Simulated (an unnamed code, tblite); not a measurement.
Forces on GeH2Me(NHEt) (C₃H₁₁GeN) at its PBE0-D4/def2-SVP geometry. Charge 0, multiplicity 1.

The xTB rows come from tblite. Another isomer (singlet) lies 0.25 eV lower at PBE0-D4/def2-TZVP; other spin states weren't run for this one.

GFN1-xTB (tblite), largest force 1.04 eV/Å:

```xyz
16
positions Å, forces eV/Å
C     1.360    0.837    2.368    0.006    0.036    0.003
C    -0.671   -1.164   -1.014   -0.567   -0.698   -0.123
C    -0.804   -0.330   -2.284    0.172    0.380   -0.436
Ge   -0.090    0.729    1.075   -0.750    0.722    0.029
N     0.287   -0.678   -0.045    0.488   -0.121    0.073
H    -0.244    2.098    0.358   -0.069   -0.636    0.368
H    -1.440    0.384    1.736    0.668    0.251   -0.384
H     1.162    1.630    3.104    0.157   -0.223   -0.091
H     2.310    1.068    1.863   -0.155   -0.074    0.187
H     1.466   -0.121    2.896    0.070    0.228   -0.040
H     1.237   -0.683   -0.406   -0.240   -0.020   -0.043
H    -0.412   -2.203   -1.288    0.100    0.295   -0.014
H    -1.655   -1.231   -0.518    0.113    0.120   -0.101
H    -1.124    0.699   -2.054    0.058   -0.263    0.021
H    -1.540   -0.767   -2.977    0.217    0.053    0.336
H     0.160   -0.267   -2.815   -0.268   -0.048    0.215
```

GFN2-xTB (tblite), largest force 0.62 eV/Å:

```
C 0.405 0.045 0.333
C -0.303 -0.489 -0.019
C 0.044 0.341 -0.514
Ge -0.451 -0.002 -0.315
N -0.075 0.251 0.197
H -0.066 -0.305 0.170
H 0.385 0.115 -0.286
H 0.139 -0.342 -0.240
H -0.308 -0.100 0.262
H 0.028 0.392 -0.147
H -0.253 -0.019 -0.030
H 0.105 0.250 0.007
H 0.284 0.204 -0.051
H 0.106 -0.385 0.037
H 0.278 0.106 0.357
H -0.318 -0.061 0.238
```

PBE-D4/def2-TZVP (unnamed code), largest force 0.38 eV/Å:

```
C 0.246 0.001 0.194
C -0.247 -0.212 -0.101
C -0.017 0.151 -0.203
Ge -0.102 0.216 0.079
N 0.215 -0.293 0.118
H -0.025 0.162 -0.078
H -0.152 -0.049 0.048
H 0.008 -0.038 -0.036
H -0.045 -0.009 0.026
H -0.008 0.051 -0.022
H 0.105 0.037 -0.061
H 0.020 0.005 0.001
H 0.013 0.017 0.009
H 0.009 -0.034 0.000
H 0.005 0.001 0.009
H -0.024 -0.009 0.019
```

Wall-clock times with 16 atoms in the input: PBE-D4/def2-TZVP single point in the unnamed code, 3 s on 4 threads, on Arm Neoverse V1. Time covers all that its run computed. The hosts were shared, so the times are rough. The unnamed code was a development build.
